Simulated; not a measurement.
Gas-phase electronic energies from the program, PBE0-D4/def2-TZVP geometries. CCSD(T)/CBS adds triple-zeta CCSD(T) − MP2 to the extrapolated MP2 energy (def2 sets, frozen cores). This one scheme is used for every species. DFT in def2-TZVPP. B3LYP here is the variant with VWN-RPA as its local correlation; programs differ in this. Scalar relativity is left out up to krypton. One conformer a species, not always the lowest.

Reaction (ligand exchange at a Zn–F bond): `[CH3][Zn][F]` + NH₃ → `[CH3][Zn][NH2]` + H–F

`[CH3][Zn][F]`:

```xyz
6

C     0.596   -0.175    0.403
Zn   -0.943    0.277   -0.639
F    -2.355    0.692   -1.594
H     1.091    0.729    0.761
H     0.306   -0.778    1.266
H     1.306   -0.746   -0.197
```

NH₃:

Z-matrix (Å, degrees):
```
N
H 1 1.013
H 1 1.013 2 107.1
H 1 1.013 2 107.1 3 -114.5
```

`[CH3][Zn][NH2]`:

Cartesian coordinates in Å:
```
C 0.487 -1.530 -0.270
Zn -0.117 0.274 0.040
N -0.803 1.941 0.302
H 0.102 -2.202 0.501
H 1.577 -1.589 -0.257
H 0.137 -1.895 -1.238
H -0.530 2.689 -0.318
H -0.853 2.311 1.240
```

H–F:

```xyz
2

F     0.098   -0.275    0.356
H    -0.098    0.275   -0.356
```

```csv
level,ΔE (kJ/mol),difference from CCSD(T)/CBS
LDA (SPW92),61.4,-8.6
BLYP-D4,78.6,8.6
B97M-V,84.6,14.6
B3LYP-D4,77.0,7.0
CAM-B3LYP-D4,77.3,7.3
ωB97X-V,76.8,6.8
ωB97M-V,73.8,3.8
B2PLYP,75.3,5.3
PBE-QIDH,68.7,-1.3
revPBE,77.1,7.1
BHLYP,81.6,11.6
CCSD/def2-SVP,85.3,15.3
HF/def2-TZVPP,89.6,19.6
MP2/def2-TZVPP,62.0,-8.0
SCS-MP2/def2-TZVPP,68.7,-1.3
CCSD/def2-TZVPP,70.3,0.3
CCSD(T)/CBS,70.0,0
```

Largest T1 diagnostic among the species: 0.016.

Leaving LDA and LC-ωPBE aside and taking each functional with its dispersion term where it has one, the values spread over 15.9 kJ/mol, from PBE-QIDH to B97M-V. LDA lies −12.5 kJ/mol from PBE without D4. The D4 term adds −3.3 kJ/mol with B3LYP and −1.8 kJ/mol with PBE0; it sums over pairs of atoms, weighted by their polarisabilities, and B3LYP, whose exchange is more repulsive, gets the larger term.

Wall-clock times of runs on species here (2 to 8 atoms): CCSD(T)/def2-SVP single point (2 runs), 0.15 to 0.51 s each on 2 threads; CCSD(T)/def2-TZVPP single point (2 runs), 0.25 to 1.6 s each on 2 threads; B97M-V/def2-TZVPP single point (4 runs), 0.45 to 4.4 s each on 2 to 4 threads; PBE0-D4/def2-TZVP vibrational analysis (4 runs), 1.2 to 43 s each on 2 to 4 threads. They ran on various AMD EPYC, Arm Neoverse and Intel Xeon processors (where recorded). Some hosts were shared, so the times are rough. The program was a development build.
